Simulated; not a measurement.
Isolated molecules relaxed with PBE0-D4/def2-TZVP; ΔE leaves out vibrations. CBS: MP2 limit from def2 TZ/QZ plus the TZ coupled-cluster correction, frozen cores. This one scheme is used for every species. One conformer a species, not always the lowest. Close contacts that the SMILES don't draw, and that count in the energies: O···B 1.68 Å in `BCO`.

Consider the substitution at a C–C bond: `BC(O)C(=C)N` + NH₃ → `C=C(N)N` + `BCO`.

```json
{"species": "`BC(O)C(=C)N`", "CCSD(T)/CBS(def2) energy (Eh)": "-273.59170"}
{"species": "NH₃", "CCSD(T)/CBS(def2) energy (Eh)": "-56.50880"}
{"species": "`C=C(N)N`", "CCSD(T)/CBS(def2) energy (Eh)": "-189.10264"}
{"species": "`BCO`", "CCSD(T)/CBS(def2) energy (Eh)": "-140.98918"}
```

Task: Work out ΔE.

Result: ΔE = (-189.10264) + (-140.98918) − (-273.59170) − (-56.50880) = 0.00868 Eh = +22.8 kJ/mol.

Largest T1 diagnostic among the species: 0.012.

From PBE to PBE0 (25 % exact exchange), in def2-TZVPP and without D4, ΔE moves by +4.9 kJ/mol. The D4 term adds +8.6 kJ/mol with B3LYP and +5.1 kJ/mol with PBE0; it sums over pairs of atoms, weighted by their polarisabilities, and B3LYP, whose exchange is more repulsive, gets the larger term.

B3LYP here is the variant with VWN-RPA as its local correlation; programs differ in this.

Wall times of runs on species here (4 to 14 atoms): PBE0-D4/def2-TZVPP single point (4 runs), 0.46 to 2.8 s each on 2 to 4 threads; PBE0-D4/def2-TZVP vibrational analysis (3 runs), 7.5 to 92 s each on 2 threads. They ran on various AMD EPYC, Arm Neoverse and Intel Xeon processors. The hosts were shared, and the program was a development build.
